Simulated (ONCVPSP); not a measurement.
## Building the ONCV potential for arsenic (PBEsol, scalar-relativistic).

The input file (ONCVPSP 4.0.1):

```
# ATOM AND REFERENCE CONFIGURATION
# atsym  z   nc   nv     iexc    psfile
  As 33.00    4    4  -116133      upf
#
#   n    l    f
    1    0    2.00
    2    0    2.00
    2    1    6.00
    3    0    2.00
    3    1    6.00
    3    2   10.00
    4    0    2.00
    4    1    1.00
#
# PSEUDOPOTENTIAL AND OPTIMIZATION
# lmax
    2
#
#   l,   rc,      ep,       ncon, nbas, qcut
    0    1.20    0.00    4    8    5.80
    1    1.00    0.00    4    7   10.70
    2    0.70    0.00    3    8   21.40
#
# LOCAL POTENTIAL
# lloc, lpopt,  rc(5),   dvloc0
    2    5    0.70    0.00
#
# VANDERBILT-KLEINMAN-BYLANDER PROJECTORs
# l, nproj, debl
    0    2    2.30
    1    2    1.90
    2    0    2.10
#
# MODEL CORE CHARGE
# icmod, fcfact, rcfact
    0    0.00    0.00
#
# LOG DERIVATIVE ANALYSIS
# epsh1, epsh2, depsh
   -7.00    5.00    0.04
#
# OUTPUT GRID
# rlmax, drl
    6.00    0.01
#
# TEST CONFIGURATIONS
# ncnf
    4
# nvcnf
#   n    l    f
    4
    3    1    6.00
    3    2   10.00
    4    0    2.00
    4    1    3.00
#
    4
    3    1    6.00
    3    2   10.00
    4    0    2.00
    4    1    2.00
#
    4
    3    1    6.00
    3    2   10.00
    4    0    2.00
    4    1    0.00
#
    4
    3    1    6.00
    3    2    9.00
    4    0    2.00
    4    1    3.00
#
```

Command:

```bash
oncvpsp.x < As.dat > As.out
```

Output (shortened: citation, most of the input echo, consistency checks and plot data are left out):

```
ONCVPSP  (Optimized Norm-Conservinng Vanderbilt PSeudopotential)
scalar-relativistic version 4.0.1

#   n    l    f        energy (Ha)
    1    0    2.00    -4.3113500E+02
    2    0    2.00    -5.5382714E+01
    2    1    6.00    -4.8674727E+01
    3    0    2.00    -7.7647261E+00
    3    1    6.00    -5.6904401E+00
    3    2   10.00    -2.2768732E+00
    4    0    2.00    -1.2307702E+00
    4    1    1.00    -8.3408751E-01

Reference configufation results
  iterations    20
  all-electron total energy (Ha)   -2.25821072D+03

Begin loop to  construct optimized pseudo wave functions
and semi-local pseudopoentials for all angular momenta

   Wellstate for l =  0  n =  6
     eigenvalue =   1.0692
     asymptotic potential =   1.5692
     half-point radius =  3.5373

Calculating optimized projector #   1

 for l=   0

    Fraction of norm inside rc  0.146440
    Optimizing pswf for qcut=   5.82 a_B^-1,  ecut=  16.91 Ha

optimize: ERROR ps0norm > uunorm, code will stop
```

The run stopped because the continuity conditions at rc already need more norm inside rc than the all-electron wave has, so norm conservation cannot be met.

The run took about 0.28 s on one core of a shared server CPU.
